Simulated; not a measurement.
Values are calculated unless marked as measured or tabulated.
Species: the thulium ion Tm4+. Configuration: [Kr] 4d10 4f11 5s1.5 5p6 5f0.5 (fractional occupations, a model configuration). Code: a radial shooting solver on a logarithmic mesh with Libxc functionals. Model: scalar-relativistic Kohn-Sham, exchange-only r2SCAN, spin-polarised, spherical densities, finite nucleus; open shells are filled with parallel spins first (spin-orbit coupling, left out, can overturn this in heavy ions); meta-GGA in the generalised Kohn-Sham scheme; Fermi nuclear charge, rms radius 5.2256 fm.

Local quantities along the radius. ELF = 1/(1 + alpha^2) is the electron localisation function; alpha = (tau - tau_W)/tau_unif compares the Pauli kinetic energy density with that of the uniform gas (summed over spins); s = |grad rho|/(2 (3 pi^2)^(1/3) rho^(4/3)) is the reduced gradient. tau is taken from the large components.

r (bohr)    ELF    alpha       s
0.001343  0.999  0.02488  0.7493
0.001835  0.999  0.02712  0.6643
0.002487  0.999  0.03088  0.6091
0.003398  0.999  0.03744  0.5764
0.004605  0.998  0.04861  0.5656
0.006291  0.995  0.07000  0.5758
0.008526  0.988   0.1125  0.6074
0.01165   0.957   0.2120  0.6609
0.01579   0.831   0.4509  0.7161
0.02157   0.507   0.9862  0.6958
0.02923   0.329    1.430  0.4891
0.03993   0.494    1.013  0.2899
0.05455   0.725   0.6160  0.3285
0.07393   0.674   0.6953  0.4602
0.101     0.369    1.307  0.4305
0.1369    0.477    1.047  0.2152
0.187     0.733   0.6036  0.3422
0.2534    0.479    1.042  0.5681
0.3462    0.298    1.534  0.2195
0.4692    0.699   0.6566  0.2515
0.6411    0.603   0.8108  0.5213
0.8688    0.328    1.431  0.5967
1.187     0.503   0.9935  0.5750
1.609     0.582   0.8478   1.020
2.198     0.124    2.657   2.183
3.002     0.006    12.63   2.098
4.069     0.009    10.69   1.780
5.559     0.003    17.36   4.258
7.534     0.000    64.59   13.51

On this mesh the ELF has minima near r = 0.029, 0.12, 0.30, 0.87 bohr, which separate the shells, and maxima near 0.064 (0.74), 0.19 (0.73), 0.55 (0.71), 1.4 (0.60).

Time and hardware: the run behind this took 0.24 s on one thread (processor not recorded).
